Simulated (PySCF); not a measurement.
## Ionisation energy of Po⁺ by level of theory

Po⁺ [Xe] 4f14 5d10 6s2 6p3 (4S) → Po²⁺ [Xe] 4f14 5d10 6s2 6p2 (3P), as a difference of total energies. Calculation: PySCF 2.14, in cc-pVTZ-PP with ECP60MDF (5s4p3d1f, 39 functions); a scalar-relativistic core potential. Correlated levels: valence: 5s2 5p6 5d10 frozen. The calculations carry no spin-orbit coupling.

```tsv
method	ionisation energy (eV)
UHF	17.475
r2SCAN	18.069
TPSS	17.819
MP2 (valence)	17.824
SCS-MP2 (valence)	17.716
CCSD (valence)	17.832
CCSD(T) (valence)	17.851
```

**Question.** How much does correlation contribute at CCSD(T) (valence)?

**Answer.** 17.851 − (17.475) = 0.376 eV, measured against UHF.

Spin-orbit coupling is strong in these open shells (close to jj coupling). The scalar numbers leave it out and a first-order estimate fails, so it can dominate the gap to the real levels.

Errors of the correlated levels include the incompleteness of this basis and the frozen core.

For comparison: 19.3 ± 1.7 eV (semi-empirical (NIST evaluation); NIST Atomic Spectra Database, ionization energies).
